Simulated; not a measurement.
Og0.5+, 117.5 electrons, occupied as [Rn] 5f14 6d10 7s2 7p5.5 (fractional occupations, a model configuration).

Calculated with a radial shooting solver on a logarithmic mesh with Libxc functionals: Dirac Kohn-Sham, BLYP, spin-unpolarised, spherical densities, finite nucleus; open shells are shared between the two j in proportion to 2j + 1; Fermi nuclear charge, rms radius 6.14 fm (estimated from 0.836 A^(1/3) + 0.57 fm).

Energy parts (hartree):
part                        energy
total                  -54844.2254
kinetic                 83824.2079
electron-nucleus      -156958.0970
Hartree                 19077.1302
exchange-correlation     -787.4665

Orbitals (lengths in bohr, moments of r in powers of bohr; r(90%) holds 90 % of the orbital's charge):
| orbital | occ. | eigenvalue (hartree) | <r> | r(90%) | <r^4> |
|---|---|---|---|---|---|
| 1s1/2 | 2 | -8142.620 | 0.008826 | 0.0171 | 4.395e-08 |
| 2s1/2 | 2 | -1700.757 | 0.03612 | 0.0590 | 5.036e-06 |
| 2p1/2 | 2 | -1668.391 | 0.02737 | 0.0489 | 2.486e-06 |
| 2p3/2 | 4 | -1125.325 | 0.04195 | 0.0685 | 9.221e-06 |
| 3s1/2 | 2 | -461.9537 | 0.09677 | 0.145 | 0.0001849 |
| 3p1/2 | 2 | -443.8565 | 0.08866 | 0.137 | 0.0001448 |
| 3p3/2 | 4 | -311.3082 | 0.1147 | 0.172 | 0.0003706 |
| 3d3/2 | 4 | -280.7095 | 0.09740 | 0.152 | 0.0002200 |
| 3d5/2 | 6 | -259.7701 | 0.1042 | 0.161 | 0.0002753 |
| 4s1/2 | 2 | -136.0601 | 0.2079 | 0.299 | 0.003454 |
| 4p1/2 | 2 | -126.6664 | 0.2024 | 0.295 | 0.003245 |
| 4p3/2 | 4 | -88.22375 | 0.2492 | 0.359 | 0.007204 |
| 4d3/2 | 4 | -73.14842 | 0.2400 | 0.354 | 0.006681 |
| 4d5/2 | 6 | -67.34821 | 0.2518 | 0.370 | 0.008001 |
| 4f5/2 | 6 | -47.65520 | 0.2306 | 0.350 | 0.006263 |
| 4f7/2 | 8 | -45.91936 | 0.2361 | 0.357 | 0.006806 |
| 5s1/2 | 2 | -37.68871 | 0.4077 | 0.574 | 0.04803 |
| 5p1/2 | 2 | -33.28559 | 0.4111 | 0.583 | 0.05086 |
| 5p3/2 | 4 | -21.83579 | 0.4998 | 0.706 | 0.1100 |
| 5d3/2 | 4 | -15.30482 | 0.5221 | 0.750 | 0.1379 |
| 5d5/2 | 6 | -13.75613 | 0.5468 | 0.785 | 0.1656 |
| 6s1/2 | 2 | -8.16579 | 0.8060 | 1.13 | 0.7217 |
| 6p1/2 | 2 | -6.43251 | 0.8450 | 1.19 | 0.8913 |
| 5f5/2 | 6 | -5.91670 | 0.6062 | 0.901 | 0.2852 |
| 5f7/2 | 8 | -5.55674 | 0.6203 | 0.922 | 0.3129 |
| 6p3/2 | 4 | -3.69589 | 1.055 | 1.49 | 2.188 |
| 6d3/2 | 4 | -1.58541 | 1.261 | 1.83 | 4.929 |
| 6d5/2 | 6 | -1.32925 | 1.342 | 1.95 | 6.413 |
| 7s1/2 | 2 | -1.13398 | 1.801 | 2.57 | 19.08 |
| 7p1/2 | 1.83333 | -0.67607 | 2.070 | 3.00 | 35.65 |
| 7p3/2 | 3.66667 | -0.32637 | 2.874 | 4.24 | 139.9 |

The highest occupied level is 7p3/2 at -8.881 eV. The density falls to 0.001 e/bohr^3 at r = 4.70 bohr.

Cost: the calculation behind this took 0.2 s on one thread (processor not recorded).
